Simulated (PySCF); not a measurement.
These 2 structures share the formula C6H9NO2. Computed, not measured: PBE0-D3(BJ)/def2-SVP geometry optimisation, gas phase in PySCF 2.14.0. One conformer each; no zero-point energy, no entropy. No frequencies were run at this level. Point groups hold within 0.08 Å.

Question: Order them by energy at this level, lowest first, and give relative energies in kcal/mol.
A. `[CH2:1]=[CH:2][NH:3][C:4](=[O:5])/[CH:6]=[CH:7]/[O:8][CH3:9]` with C1–C2–N3–C4 180°, C2–N3–C4–O5 0°, N3–C4–C6–C7 180°, C6–C7–O8–C9 0°
B. `[CH3:1][C@@H:2]1[CH2:3][O:4][C@@H:5]([C:6]#[N:7])[CH2:8][O:9]1` with C1–C2–C3–O4 -176°, C2–C3–O4–C5 57°, C3–O4–C5–C6 -179°, O4–C5–C8–O9 57°

Answer: A (0.0), B (8.2).

As drawn, the lower has a C=O bond, an N–H bond and a C(=O)–N unit, which the higher lacks; the higher has a C≡N group, which the lower lacks.

| SMILES | E (Eh) | E rel (kcal/mol) | dipole (D) | point group | A, B, C (MHz) |
| --- | --- | --- | --- | --- | --- |
| C=CNC(=O)/C=C/OC | -438.41622 | 0.0 | 4.68 | Cs | 5137, 641.9, 572.7 |
| C[C@@H]1CO[C@@H](C#N)CO1 | -438.40317 | 8.2 | 4.18 | C1 | 4637, 1003, 866.3 |

Timing: of two timed runs behind this (PBE0-D3(BJ)/def2-SVP geometry optimisation; inputs of 18 atoms), the shorter needed 2.2 min of wall time and the longer 2.6 min, on one thread (processor not recorded).
